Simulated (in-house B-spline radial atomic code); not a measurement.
Fr³⁺ is squeezed into an impenetrable sphere of radius R (the orbitals vanish at R). Level of theory: Dirac-Hartree-Fock, average of configuration, Fermi nucleus of rms radius 5.6951 fm; calculated with a B-spline radial code for spherical atoms.

Energies in eV above the free ion in [Xe] 4f14 5d10 6s2 6p4:

| R (bohr) | highest level (eV) | [Xe] 4f14 5d10 6s2 6p4 | [Kr] 4d10 4f14 5s2 5p5 5d10 6s2 6p4 6d1 | [Xe] 4f14 5d10 6s1 6p5 |
| --- | --- | --- | --- | --- |
| 7.23 | -40 | 0.0009551 | 169.4 | 19.31 |
| 6.32 | -39.9 | 0.01122 | 169.5 | 19.32 |
| 5.23 | -39.8 | 0.1864 | 170.2 | 19.53 |
| 4.01 | -38.3 | 3.487 | 176.2 | 23.4 |
| 3.65 | -36.6 | 7.963 | 182.8 | 28.52 |
| 3.11 | -30.5 | 27.1 | 208.8 | 49.85 |
| 2.68 | -18.4 | 72.8 | 267.1 | 99.5 |
| 2.32 | 4.38 | 172.9 | 389.6 | 206 |
| 1.71 | 131 | 886.1 | 1216 | 945.2 |
| 1.4 | 331 | 2310 | 2800 | 2396 |

Question: Does [Kr] 4d10 4f14 5s2 5p5 5d10 6s2 6p4 6d1 fall below [Xe] 4f14 5d10 6s2 6p4 under compression?

Answer: No, it stays above over the whole range.

Question: Does [Xe] 4f14 5d10 6s1 6p5 fall below [Xe] 4f14 5d10 6s2 6p4 under compression?

Answer: No, it stays above over the whole range.

The highest level is first positive in the row R = 2.32 bohr, pushed up by confinement above the zero of the free ion's potential. Each configuration is held fixed and needn't be the lowest in the sphere.

Run times: 31 timed runs behind this needed 1.1 to 1.8 s of wall time each (median 1.2 s), on one thread (processor not recorded).
